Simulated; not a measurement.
Reactions of CH6BGaZn, SMILES `B[CH2][Zn][GaH2]`.

Isolated molecules relaxed with PBE0-D4/def2-TZVP; ΔE leaves out vibrations. CBS: MP2 limit from def2 TZ/QZ plus the TZ coupled-cluster correction, frozen cores. This one scheme is used for every species, atoms too. For atomizations the MP2-based limit and the directly extrapolated one differ by several kJ/mol either way, and by 10 to 25 for some Ge, Se and Sn compounds, so smaller differences from it don't rank the levels. Functionals use def2-TZVPP. No spin–orbit coupling; open shells (•) take unrestricted orbitals. Spin–orbit coupling would lower the free atoms: a little for B, C; clearly for Ga. Elements past krypton have def2 core potentials. Bonds to Ga, Te, Zn are less sure, by a few kJ/mol each and by 10 to 20 or more in all where they break to atoms, as the def2 sets lack core-valence functions. Scalar relativity is left out up to krypton. Each species was taken in one conformer, which may not be the lowest.

| reaction | CCSD/CBS(def2) (kJ/mol) | HF/CBS(def2) (kJ/mol) | PBE-D4 (kJ/mol) | CCSD(T)/CBS(def2) (kJ/mol) |
| --- | --- | --- | --- | --- |
| `B[CH2][Zn][GaH2]` + `C[SiH3]` → `[SiH3][CH2][Zn][GaH2]` + `BC` | 37 | 32 | 43 | 39 |
| `B[CH2][Zn][GaH2]` + NH₃ → `B[CH2][Zn][NH2]` + `[GaH3]` | 34 | 33 | 36 | 32 |
| `B[CH2][Zn][GaH2]` → B• + C• + Ga• + 6 H• + Zn (atom) | 2832 | 2200 | 2884 | 2864 |
| `B[CH2][Zn][GaH2]` + CH₃NH₂ → `[NH2][GaH2]` + `B[CH2][Zn][CH3]` | -82 | -60 | -74 | -86 |
| `B[CH2][Zn][GaH2]` + `CB(N)[TeH]` → `C[B]([GaH2])[TeH]` + `B[CH2][Zn][NH2]` | 149 | 177 | 146 | 144 |
| `B[CH2][Zn][GaH2]` + `CN([SiH3])[SiH3]` → `[SiH3][N]([SiH3])[GaH2]` + `B[CH2][Zn][CH3]` | -91 | -70 | -82 | -96 |
| `B[CH2][Zn][GaH2]` + H–F → `[F][Zn][GaH2]` + `BC` | -68 | -102 | -58 | -61 |
| `B[CH2][Zn][GaH2]` + CH₄ → `[GaH3]` + `B[CH2][Zn][CH3]` | 70 | 74 | 70 | 68 |
| `B[CH2][Zn][GaH2]` + `C#CC` → `C#[C][GaH2]` + `B[CH2][Zn][CH3]` | -3 | 8 | 9 | -7 |
| `B[CH2][Zn][GaH2]` + SiH₄ → `[SiH3][CH2][Zn][GaH2]` + BH₃ | 48 | 42 | 62 | 51 |

Largest T1 diagnostic: 0.017, for Zn (atom).

Wall times of runs on species here (2 to 13 atoms): PBE0-D4/def2-TZVPP single point (21 runs), 0.15 to 4.2 s each on 2 to 4 threads, plus one NVIDIA H100 GPU for one of the runs; PBE0-D4/def2-TZVP vibrational analysis (19 runs), 1.2 s to 3.2 min each on 2 to 4 threads, plus one NVIDIA H100 GPU for one of the runs. They ran on various AMD EPYC, Arm Neoverse and Intel Xeon processors (where recorded). Some hosts and some GPUs were shared with other jobs. The program was a development build.
